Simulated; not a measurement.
Reaction (ligand exchange at the Si–Te bond): `[CH3][AlH][Te][SiH3]` + `CBN[SiH3]` → `CBN([SiH3])[SiH3]` + `[CH3][AlH][TeH]`

Isolated molecules relaxed with PBE0-D4/def2-TZVP; ΔE leaves out vibrations. CCSD(T)/CBS adds triple-zeta CCSD(T) − MP2 to the extrapolated MP2 energy (def2 sets, frozen cores). Functionals use def2-TZVPP. def2 core potentials past Kr. For Te outer-core shells are correlated without core-valence functions, which leaves a few kJ/mol of doubt a bond. One conformer a species, not always the lowest.

```tsv
level	ΔE (kJ/mol)
r2SCAN-D4	29.6
MP2/CBS(def2)	32.1
```

Problem. What does CCSD(T)/CBS give? (An estimate is asked.)

Solution. The calculation gave: +26.5 kJ/mol. The listed levels differ from it by 3.1, 5.6 kJ/mol.

Largest T1 diagnostic among the species: 0.012.

CCSD(T)/CBS has its own doubt, a few kJ/mol and more with outer-core shells, so smaller differences from it don't rank the levels.

Wall-clock times of runs on species here: CCSD(T)/def2-TZVPP single point (4 runs), 14 s to 7.4 min each. They ran on 2 to 4 threads of various AMD EPYC and Arm Neoverse processors, plus one NVIDIA H100 GPU for one of the runs. Shared hosts and GPUs; development build.
